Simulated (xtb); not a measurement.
HB₂O₂, charge +3, singlet, at a GFN2-xTB geometry of the parent state (a state made from the parent by changing its charge); GFN2-xTB (xtb).

xtb was given this input:
```
$ xtb mol.xyz --gfn 2 --chrg 3 --uhf 0 --json

# file mol.xyz
5

O     -0.00000000    -0.00000000    -2.10876780
B     -0.00000000    -0.00000000    -0.93082013
B      0.00000000     0.00000000     0.70046662
O      0.00000000     0.00000000     1.89489479
H      0.00000000     0.00000000     2.86275160
```

It wrote (shortened):

```
   ID    Z sym.   atoms
    1    8 O      1, 4
    2    5 B      2, 3
    3    1 H      5

           -------------------------------------------------
          |                Calculation Setup                |
           -------------------------------------------------

           -------------------------------------------------
          |                 G F N 2 - x T B                 |
           -------------------------------------------------

          ...................................................
          :                      SETUP                      :
          :.................................................:
          :  # basis functions                  17          :
          :  # atomic orbitals                  17          :
          :  # shells                            9          :
          :  # electrons                        16          :
          :  max. iterations                   250          :
          :  Hamiltonian                  GFN2-xTB          :
          :  restarted?                      false          :
          :  GBSA solvation                  false          :
          :  PC potential                    false          :
          :  electronic temp.          300.0000000     K    :
          :  accuracy                    1.0000000          :
          :  -> integral cutoff          0.2500000E+02      :
          :  -> integral neglect         0.1000000E-07      :
          :  -> SCF convergence          0.1000000E-05 Eh   :
          :  -> wf. convergence          0.1000000E-03 e    :
          :  Broyden damping             0.4000000          :
          :  net charge                          3          :
          :  unpaired electrons                  0          :
          ...................................................

 iter      E             dE          RMSdq      gap      omega  full diag
   1     -6.8812150 -0.688121E+01  0.244E+01    1.94       0.0  T
   2     -6.7393542  0.141861E+00  0.176E+01    5.07       1.0  T
   3     -8.7128801 -0.197353E+01  0.726E+00    0.78       1.0  T
   4     -8.3262427  0.386637E+00  0.118E+01    1.95       1.0  T
   5     -8.6384607 -0.312218E+00  0.689E+00    1.30       1.0  T
   6     -8.7844091 -0.145948E+00  0.228E+00    0.78       1.0  T
   7     -8.7974710 -0.130618E-01  0.167E+00    0.98       1.0  T
   8     -8.8133161 -0.158452E-01  0.424E-01    1.14       1.0  T
   9     -8.8136344 -0.318218E-03  0.441E-01    1.17       1.0  T
[...]
         :: total energy              -8.674817116541 Eh    ::
[...]
        16                          0.0461039               1.2546
        17                          0.5007852              13.6271
      -------------------------------------------------------------
                  HL-Gap            0.0407178 Eh            1.1080 eV
             Fermi-level           -1.3418599 Eh          -36.5139 eV

     #   Z          covCN         q      C6AA      α(0)
     1   8 O        0.789     0.783     7.794     3.742
     2   5 B        1.755     0.629    27.772    11.104
     3   5 B        1.755     0.651    27.334    11.016
     4   8 O        1.593     0.307    11.113     4.499
     5   1 H        0.805     0.631     0.220     0.737

 Mol. C6AA /au·bohr⁶  :        283.237300
 Mol. C8AA /au·bohr⁸  :       8853.891839
 Mol. α(0) /au        :         31.099003

Wiberg/Mayer (AO) data.
largest (>0.10) Wiberg bond orders for each atom

 ---------------------------------------------------------------------------
     #   Z sym  total        # sym  WBO       # sym  WBO       # sym  WBO
 ---------------------------------------------------------------------------
     1   8 O    3.317 --     2 B    2.870     3 B    0.335
     2   5 B    3.297 --     1 O    2.870     3 B    0.403
     3   5 B    3.283 --     4 O    2.539     2 B    0.403     1 O    0.335
     4   8 O    3.224 --     3 B    2.539     5 H    0.572
     5   1 H    0.602 --     4 O    0.572
 ---------------------------------------------------------------------------

Topologies differ in total number of bonds
Writing topology from bond orders to xtbtopo.mol

molecular dipole:
                 x           y           z       tot (Debye)
 q only:        0.000       0.000       1.146
   full:        0.000       0.000       0.411       1.044
molecular quadrupole (traceless):
                xx          xy          yy          xz          yz          zz
 q only:      -18.953       0.000     -18.953       0.000       0.000      37.905
  q+dip:      -21.480       0.000     -21.480      -0.000       0.000      42.961
   full:      -19.693      -0.000     -19.693      -0.000       0.000      39.385

           -------------------------------------------------
          | TOTAL ENERGY               -8.674817116541 Eh   |
          | GRADIENT NORM               0.173157825949 Eh/α |
          | HOMO-LUMO GAP               1.107988324891 eV   |
           -------------------------------------------------

normal termination of xtb
```
